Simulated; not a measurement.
Reactions of Cl2H2O2Sn, SMILES `[OH][Sn]([OH])([Cl])[Cl]`.

Program: an electronic-structure code. Geometries: PBE0-D4/def2-TZVP. ΔE: electronic, gas phase. CCSD(T)/CBS is the MP2 limit (def2-TZVPP, def2-QZVPP) plus CCSD(T) − MP2 in def2-TZVPP, frozen cores. This one scheme is used for every species. Functionals use def2-TZVPP. No spin–orbit coupling; open shells (•) take unrestricted orbitals. Elements past krypton have def2 core potentials. For Br, Ge, Sn outer-core shells are correlated without core-valence functions, which leaves a few kJ/mol of doubt a bond. Scalar relativity is left out up to krypton. One conformer a species, not always the lowest.

```tsv
reaction	CCSD(T)/CBS(def2) (kcal/mol)
`[OH][Sn]([OH])([Cl])[Cl]` + CH₄ → `[CH3][Sn]([OH])([Cl])[Cl]` + H₂O	3.6
`[OH][Sn]([OH])([Cl])[Cl]` → `[OH]`• + `[OH][Sn]([Cl])[Cl]`•	?
`[OH][Sn]([OH])([Cl])[Cl]` + H–F → `[OH][Sn]([OH])([F])[Cl]` + HCl	8.9
`[OH][Sn]([OH])([Cl])[Cl]` + `[OH][GeH2][Br]` → `[OH][Sn]([Cl])([Cl])[Br]` + `[OH][GeH2][OH]`	-5.7
`[OH][Sn]([OH])([Cl])[Cl]` → Cl₂ + `[OH][Sn][OH]`	72.8
```

Task: Fill in the missing values. (Estimate.)

Result: The calculation gave: `[OH][Sn]([OH])([Cl])[Cl]` → `[OH]`• + `[OH][Sn]([Cl])[Cl]`•: +93.4 kcal/mol.

Largest T1 diagnostic: 0.018, for `[OH][Sn][OH]`.

Wall-clock times of runs on species here (2 to 9 atoms): PBE0-D4/def2-TZVPP single point (14 runs), 0.15 to 5.5 s each; PBE0-D4/def2-TZVP vibrational analysis (14 runs), 0.8 s to 2.9 min each. They ran on 2 to 4 threads of various AMD EPYC, Arm Neoverse and Intel Xeon processors (where recorded). Some hosts were shared, and the program was a development build.
